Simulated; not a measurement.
Ideal-gas functions of `Br[SiH]1[CH2][GaH]1` at 298.15 K and 1 bar, from a frequency run at PBE0-D4/def2-TZVP.

Molar mass 193.76 g/mol, point group C1 (symmetry number 1), electronic degeneracy 1, moments of inertia 87.176, 590.716, 625.957 u Å². Harmonic wavenumbers (cm⁻¹, unscaled): 36, 160, 280, 334, 364, 396, 463, 511, 631, 674, 762, 819, 853, 1333, 2008, 2196, 3043, 3158.

Use S(trans) = R[1.5 ln M + 2.5 ln T − 1.1517]; rotational temperatures θ = 24.2544 K / I; S(rot) = R[ln(√π/σ · √(T³/θAθBθC)) + 1.5]; for each mode x = 1.438777 ν̃/T, S = R[x/(eˣ − 1) − ln(1 − e⁻ˣ)] and H = RT x/(eˣ − 1); 1 cm⁻¹ = 0.0119627 kJ/mol; R = 8.31446 J/(mol·K).

**Question.** By hand: the entropy, in J/(mol·K).

**Answer.** Translation 174.5. Rotation: θ = 0.2782, 0.0411, 0.0387 K, giving 120.4. Vibration, mode by mode: 22.88, 10.67, 6.42, 5.19, 4.62, 4.09, 3.17, 2.64, 1.67, 1.42, 1.01, 0.80, 0.70, 0.10, 0.01, 0.00, 0.00, 0.00, in all 65.4. Electronic 0.0. Sum 360.3 J/(mol·K).

**Question.** By hand: H − E and G − E in kJ/mol, counted from the electronic energy.

**Answer.** Zero-point energy ½ × 18021 × 0.0119627 = 107.8; thermal vibration 10.4; translation, rotation and pV give 4 RT = 9.9. H − E = 128.1 kJ/mol, and G − E = 128.1 − 298.15 × 360.3/1000 = 20.7 kJ/mol.

Vibration gives 18 % of the entropy, 22.9 J/(mol·K) of it from the mode under 150 cm⁻¹: soft modes count most, and the harmonic formula is weakest for them. The sum counts one conformer and one mirror image; others add a mixing term.

Wall-clock times of runs on this molecule (8 atoms): PBE0-D4/def2-TZVP relaxation, 62 s; PBE0-D4/def2-TZVP vibrational analysis, 2.9 min. They ran on 4 threads (processor not recorded). The program was a development build.
